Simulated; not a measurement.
Calculated with an electronic-structure code (gas phase, PBE0-D4/def2-TZVP geometries, no zero-point term in ΔE). CBS: MP2 limit from def2 TZ/QZ plus the TZ coupled-cluster correction, frozen cores. Functionals use def2-TZVPP. B3LYP here is the variant with VWN-RPA as its local correlation; programs differ in this. def2 core potentials past Kr. For In outer-core shells are correlated without core-valence functions, which leaves a few kJ/mol of doubt a bond. Each species was taken in one conformer, which may not be the lowest.

`CBC(O)F` + `[InH3]` → `C[BH][InH2]` + `OCF`  (formal exchange of groups at a B–C bond)

`CBC(O)F`:

```xyz
11

C    -0.623   -0.778   -1.357
B     0.045   -0.673    0.034
C     0.290    0.729    0.747
O     1.475    0.724    1.443
F    -0.801    0.834    1.638
H    -1.704   -0.819   -1.137
H    -0.478    0.088   -2.007
H    -0.397   -1.698   -1.898
H     0.314   -1.639    0.687
H     0.203    1.617    0.107
H     1.678    1.616    1.744
```

`[InH3]`:

Z-matrix (Å, degrees):
```
In
H 1 1.724
H 1 1.724 2 120.0
H 1 1.724 2 120.0 3 -180.0
```

`C[BH][InH2]`:

Cartesian coordinates in Å:
```
C -0.258 -0.776 -1.264
B -0.646 0.177 -0.098
In 0.672 0.755 1.629
H -1.101 -1.356 -1.651
H 0.008 -0.082 -2.081
H 0.602 -1.429 -1.115
H -1.729 0.698 -0.163
H 0.648 -0.059 3.162
H 1.804 2.071 1.581
```

`OCF`:

```xyz
6

O     0.635   -0.074    0.873
C    -0.326    0.069   -0.093
F    -0.387   -1.049   -0.901
H     1.504   -0.031    0.465
H    -0.139    0.919   -0.759
H    -1.287    0.166    0.415
```

| level | ΔE (eV) |
| --- | --- |
| B3LYP-D4 | 0.03 |
| r2SCAN | 0.02 |

(1) What does CCSD(T)/CBS give? (Best estimate.)

Largest T1 diagnostic among the species: 0.014.

## Answers

(1) Computed: -0.05 eV. The listed levels differ from it by 0.08, 0.07 eV.

In def2-TZVPP, CCSD(T) changes the Hartree–Fock value by −0.09 eV (the triples alone add +0.00 eV) and MP2 changes it by −0.12 eV.

CCSD(T)/CBS has its own doubt, a few kJ/mol and more with outer-core shells, so smaller differences from it don't rank the levels.

Wall times of runs on species here (4 to 11 atoms): PBE0-D4/def2-TZVPP single point (4 runs), 0.9 to 2.4 s each on 2 to 4 threads; B3LYP-D4/def2-TZVPP single point (4 runs), 1.1 to 4 s each on 2 to 4 threads; PBE0-D4/def2-TZVP relaxation (4 runs), 6.5 to 64 s each on 2 to 4 threads; PBE0-D4/def2-TZVP vibrational analysis (3 runs), 24 to 99 s each on 2 threads; CCSD(T)/def2-TZVPP single point (4 runs), 3.8 s to 2.3 min each on 2 to 4 threads. They ran on Arm Neoverse V1 or Arm Neoverse V2 (where recorded). Some hosts were shared, and the program was a development build.
